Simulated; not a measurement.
Reaction (ligand exchange at the Si–C bond): `NC(N)([SiH3])S` + `[OH][Sc]([F])[F]` → `[F][Sc]([F])[O][SiH3]` + `NC(N)S`

Computed with an electronic-structure code on PBE0-D4/def2-TZVP structures; ΔE is electronic, products minus reactants. CCSD(T)/CBS adds triple-zeta CCSD(T) − MP2 to the extrapolated MP2 energy (def2 sets, frozen cores). DFT in def2-TZVPP. B3LYP here is the variant with VWN-RPA as its local correlation; programs differ in this. For Sc outer-core shells are correlated without core-valence functions, which leaves a few kJ/mol of doubt a bond. Scalar relativity is left out up to krypton. One conformer a species, not always the lowest.

```tsv
level	ΔE (kcal/mol)	difference from CCSD(T)/CBS
PBE-D4	-26.9	5.0
r2SCAN-D4	-30.4	1.5
PBE0-D4	-29.2	2.7
B3LYP-D4	-30.7	1.2
ωB97X-V	-31.4	0.5
r2SCAN	-30.8	1.1
B3LYP	-33.4	-1.5
HF/def2-TZVPP	-40.0	-8.1
SCS-MP2/def2-TZVPP	-33.3	-1.4
CCSD/def2-TZVPP	-33.3	-1.4
CCSD(T)/def2-TZVPP	-31.9	0.0
HF/def2-QZVPP	-40.6	-8.7
SCS-MP2/def2-QZVPP	-33.6	-1.7
HF/CBS(def2)	-40.7	-8.8
MP2/CBS(def2)	-31.6	0.3
CCSD/CBS(def2)	-33.3	-1.4
CCSD(T)/CBS	-31.9	0
```

Largest T1 diagnostic among the species: 0.017.

The D4 term adds +2.6 kcal/mol with B3LYP and +1.4 kcal/mol with PBE0; it sums over pairs of atoms, weighted by their polarisabilities, and B3LYP, whose exchange is more repulsive, gets the larger term. In def2-TZVPP, CCSD(T) changes the Hartree–Fock value by +8.0 kcal/mol (the triples alone add +1.4 kcal/mol) and MP2 changes it by +8.4 kcal/mol.

CCSD(T)/CBS has its own doubt, a few kJ/mol and more with outer-core shells, so smaller differences from it don't rank the levels.

Wall-clock times of runs on species here (5 to 13 atoms): PBE-D4/def2-TZVPP single point (4 runs), 1.9 to 3.5 s each; r2SCAN-D4/def2-TZVPP single point (4 runs), 3.2 to 7 s each; MP2/def2-QZVPP single point (4 runs), 9.5 to 44 s each; CCSD(T)/def2-TZVPP single point (4 runs), 45 s to 5.2 min each. They ran on 2 to 4 threads of Arm Neoverse V1 or Arm Neoverse V2 (where recorded). Some hosts were shared with other jobs. The program was a development build.
